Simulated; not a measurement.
The platinum ion Pt3+, 75 electrons, occupied as [Xe] 4f14 5d7 (the NIST ground configuration).

Calculated with a radial shooting solver on a logarithmic mesh with Libxc functionals: non-relativistic Kohn-Sham, PBE, spin-unpolarised, spherical densities, point nucleus; relativity is left out, which matters for an element this heavy.

Energy parts (Ry):
total: -34665.1138
kinetic: 34656.7043
electron-nucleus: -82375.1544
Hartree: 13720.5067
exchange-correlation: -667.1704

Orbitals (lengths in bohr, moments of r in powers of bohr; <r^-3> diverges for s and p1/2; r(max) is where P^2 peaks):
| orbital | occ. | eigenvalue (Ry) | r(max) | <r^-3> | <1/r> | <r^4> |
|---|---|---|---|---|---|---|
| 1s | 2 | -5232.517 | 0.01288 | - | 77.45 | 6.388e-07 |
| 2s | 2 | -872.8083 | 0.07005 | - | 18.22 | 0.0001031 |
| 2p | 6 | -838.7398 | 0.05434 | 16750 | 18.25 | 0.00006464 |
| 3s | 2 | -205.2649 | 0.1916 | - | 7.047 | 0.003525 |
| 3p | 6 | -189.2583 | 0.1803 | 3635 | 7.001 | 0.003122 |
| 3d | 10 | -159.4031 | 0.1418 | 646.4 | 6.931 | 0.002087 |
| 4s | 2 | -44.90683 | 0.4282 | - | 3.072 | 0.07924 |
| 4p | 6 | -38.04352 | 0.4277 | 850.6 | 2.983 | 0.08590 |
| 4d | 10 | -25.44765 | 0.4210 | 133.1 | 2.797 | 0.1035 |
| 4f | 14 | -8.64867 | 0.3795 | 28.30 | 2.437 | 0.1914 |
| 5s | 2 | -8.44329 | 0.9555 | - | 1.266 | 2.179 |
| 5p | 6 | -6.28668 | 1.015 | 141.8 | 1.156 | 3.161 |
| 5d | 7 | -2.92209 | 1.215 | 13.74 | 0.8835 | 10.29 |
| 6s | 0 | -2.11737 | 2.320 | - | 0.4941 | 75.87 |
| 6p | 0 | -1.63601 | 2.666 | 18.95 | 0.4272 | 133.7 |

The highest occupied level is 5d at -39.757 eV. Summed over all electrons, <r^2> = 38.07 bohr^2, which gives a Langevin (diamagnetic) susceptibility term of -30.2 x 10^-6 cm^3/mol. The density falls to 0.001 e/bohr^3 at r = 3.30 bohr. For comparison, the ionisation energy in NIST's Atomic Spectra Database is 43 eV (theoretical). In exact Kohn-Sham theory the highest level is minus the ionisation energy, but local and semilocal functionals leave it too shallow, through self-interaction and a potential that decays too fast; potentials with the right tail come closer. Virial ratio -V/T = 2.00024. The electron density at the nucleus is 3.404e+05 e/bohr^3.

Beside tabulated values, note that spin-unpolarised runs miss the spin-polarisation part of the exchange energy of open shells.

Time and hardware: the run behind this needed 0.13 s of wall time on one thread (processor not recorded).
